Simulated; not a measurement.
Consider the formal exchange of groups at the Si–N bond: `N[SiH2][SbH2]` + `CC` → `CC[SiH2][SbH2]` + NH₃.

Calculated with an electronic-structure code (gas phase, PBE0-D4/def2-TZVP geometries, no zero-point term in ΔE). CCSD(T)/CBS adds triple-zeta CCSD(T) − MP2 to the extrapolated MP2 energy (def2 sets, frozen cores). This one scheme is used for every species. Functionals use def2-TZVPP. Elements past krypton have def2 core potentials. For Sb outer-core shells are correlated without core-valence functions, which leaves a few kJ/mol of doubt a bond. Each species was taken in one conformer, which may not be the lowest.

```json
{"species": "`N[SiH2][SbH2]`", "r2SCAN-D4 energy (Eh)": "-588.19452"}
{"species": "`CC`", "r2SCAN-D4 energy (Eh)": "-79.80085"}
{"species": "`CC[SiH2][SbH2]`", "r2SCAN-D4 energy (Eh)": "-611.42848"}
{"species": "NH₃", "r2SCAN-D4 energy (Eh)": "-56.54866"}
```

Work out ΔE.

ΔE = (-611.42848) + (-56.54866) − (-588.19452) − (-79.80085) = 0.01823 Eh = +11.4 kcal/mol. CCSD(T)/CBS gives +10.8 kcal/mol.

Largest T1 diagnostic among the species: 0.013.

In def2-TZVPP, CCSD(T) changes the Hartree–Fock value by −4.8 kcal/mol (the triples alone add −0.7 kcal/mol) and MP2 changes it by −4.7 kcal/mol. The D4 term adds −1.8 kcal/mol with B3LYP and −1.1 kcal/mol with PBE0; it sums over pairs of atoms, weighted by their polarisabilities, and B3LYP, whose exchange is more repulsive, gets the larger term.

B3LYP here is the variant with VWN-RPA as its local correlation; programs differ in this.

Wall times of runs on species here (4 to 13 atoms): PBE0-D4/def2-TZVPP single point (4 runs), 0.46 to 3.7 s each; CCSD(T)/def2-TZVPP single point (4 runs), 1.6 s to 2.5 min each. They ran on 2 to 4 threads of various AMD EPYC, Arm Neoverse and Intel Xeon processors (where recorded). Some hosts were shared, so the times are rough. The program was a development build.
